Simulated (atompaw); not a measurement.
neptunium (Np): PAW (atompaw) pseudisation with PBEsol, scalar-relativistic reference atom.

atompaw 4.2.0.5 input, output lines left out:

```
Np 93
GGA-PBESOL scalarrelativistic loggrid 2001 logderivrange -6 5 276
7 7 6 5 0 0
7 1 0
6 2 1
5 3 4
0 0 0
c
c
c
c
c
v
v
c
c
c
c
v
v
c
c
c
v
c
v
3
3.00 2.80 2.70 2.90
n
n
y
1.35
n
y
2.35
n
custom polynom vanderbiltortho sinc
bessel
2.65
3.00
3.00
2.65
3.00
3.00
3.00
1.20
```

Poles of the logarithmic derivatives, all-electron (AE) and pseudo (PS). s: poles at -3.6, 2.3 (AE) and -3.6, 2.2 (PS) Ry. p: poles at -1.5, 4.1 (AE) and -1.6, 3.9 (PS) Ry. d: poles at 0.8 (AE) and 0.8 (PS) Ry. f: poles at -0.2, 3.9 (AE) and -0.2, 4.0 (PS) Ry. Test radius 3.02 bohr.

* Cutoffs needed: 15 Ry and 25 Ry (the cutoffs (Ry, on a coarse ladder) from which the occupation-weighted sum of valence levels, in a spherical-Bessel basis at the reference potential, stays within 10 and 1 mRy of its value at 400 Ry)
* Ghost test: no extra level below or beside the all-electron valence levels (s, p, d, f tested) (spherical-Bessel basis up to 400 Ry, 20 bohr box)
* Lowest eigenvalue of the overlap operator: 0.66 (s channel)
* Overlap eigenvalues printed by atompaw (projector basis): 0.326, 0.607, 1.15, 1.94, 15.5, 28.3, 51.9, 325
* Share of each valence orbital outside the PAW sphere: 6s 0 %, 7s 76 %, 6p 4 %, 7p 95 %, 6d 48 %, 5f 3 %

Time and hardware: the atompaw run behind this took 20 s (wall time) on one thread (processor not recorded).
